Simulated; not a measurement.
Ge4+, configuration [Ne] 3s2 3p5.75 3d10 4s0.25 (fractional occupations, a model configuration). All-electron calculation, non-relativistic Kohn-Sham, LDA (Slater exchange, Perdew-Wang correlation), spin-polarised, spherical densities, point nucleus; open shells are filled with parallel spins first. Program: a radial shooting solver on a logarithmic mesh with Libxc functionals.

Unscreened Slater integrals over Kohn-Sham orbitals (eV). They are taken over the spin-up orbitals.

F0(4s,4s): 13.868
F0(4s,3d): 17.445
G2(4s,3d): 1.8030
F0(4s,3p): 17.620
G1(4s,3p): 1.3127
F0(4s,3s): 17.658
G0(4s,3s): 0.96783
F0(3d,3d): 35.458
F2(3d,3d): 16.669
F4(3d,3d): 10.421
F0(3d,3p): 36.485
F2(3d,3p): 17.370
G1(3d,3p): 21.225
G3(3d,3p): 13.020
F0(3d,3s): 36.830
G2(3d,3s): 16.049
F0(3p,3p): 37.886
F2(3p,3p): 18.948
F0(3p,3s): 38.236
G1(3p,3s): 25.259
F0(3s,3s): 38.633

Derived for the open shells (J is the average intra-shell exchange parameter used in DFT+U). 3p: J = F2/5 = 3.790 eV.

Run time: the run behind this took 0.17 s of wall time on one thread (processor not recorded).
